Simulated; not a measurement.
Species: Po2+. Configuration: [Hg] 6p2 (the NIST ground configuration).

Calculated with a radial shooting solver on a logarithmic mesh with Libxc functionals: Dirac Kohn-Sham, PBE, spin-unpolarised, spherical densities, point nucleus; open shells are shared between the two j in proportion to 2j + 1.

Energy parts (hartree):
| part | energy |
|---|---|
| total | -22246.7726 |
| kinetic | 26150.0181 |
| electron-nucleus | -56461.0397 |
| Hartree | 8470.8156 |
| exchange-correlation | -406.5667 |

Orbitals (lengths in bohr, moments of r in powers of bohr; <r^-3> diverges for s and p1/2):
| orbital | occ. | eigenvalue (hartree) | <r^-3> | <1/r> |
|---|---|---|---|---|
| 1s1/2 | 2 | -3422.574 | - | 105.4 |
| 2s1/2 | 2 | -617.6742 | - | 26.16 |
| 2p1/2 | 2 | -593.6415 | - | 26.08 |
| 2p3/2 | 4 | -503.3467 | 25470 | 20.52 |
| 3s1/2 | 2 | -150.3961 | - | 9.581 |
| 3p1/2 | 2 | -139.5491 | - | 9.484 |
| 3p3/2 | 4 | -119.2614 | 6076 | 8.026 |
| 3d3/2 | 4 | -101.5965 | 1070 | 7.927 |
| 3d5/2 | 6 | -97.31407 | 863.6 | 7.608 |
| 4s1/2 | 2 | -35.49300 | - | 4.077 |
| 4p1/2 | 2 | -30.75854 | - | 3.966 |
| 4p3/2 | 4 | -25.72546 | 1516 | 3.462 |
| 4d3/2 | 4 | -18.05329 | 244.0 | 3.269 |
| 4d5/2 | 6 | -17.11448 | 192.2 | 3.157 |
| 4f5/2 | 6 | -7.13739 | 43.52 | 2.836 |
| 5s1/2 | 2 | -6.96979 | - | 1.720 |
| 4f7/2 | 8 | -6.91771 | 41.15 | 2.794 |
| 5p1/2 | 2 | -5.30477 | - | 1.599 |
| 5p3/2 | 4 | -4.30724 | 296.7 | 1.415 |
| 5d3/2 | 4 | -1.96283 | 33.90 | 1.147 |
| 5d5/2 | 6 | -1.83547 | 26.11 | 1.106 |
| 6s1/2 | 2 | -1.24513 | - | 0.6561 |
| 6p1/2 | 0.666667 | -0.86407 | - | 0.5562 |
| 6p3/2 | 1.33333 | -0.74573 | 34.66 | 0.4945 |

The highest occupied level is 6p3/2 at -20.292 eV. The density falls to 0.001 e/bohr^3 at r = 4.02 bohr. For comparison, the ionisation energy in NIST's Atomic Spectra Database is 27 eV (semi-empirical). In exact Kohn-Sham theory the highest level is minus the ionisation energy, but local and semilocal functionals leave it too shallow, through self-interaction and a potential that decays too fast; potentials with the right tail come closer.

Beside tabulated values, note that spin-unpolarised runs miss the spin-polarisation part of the exchange energy of open shells.

Time and hardware: the run behind this took 0.26 s (wall time) on one thread (processor not recorded).
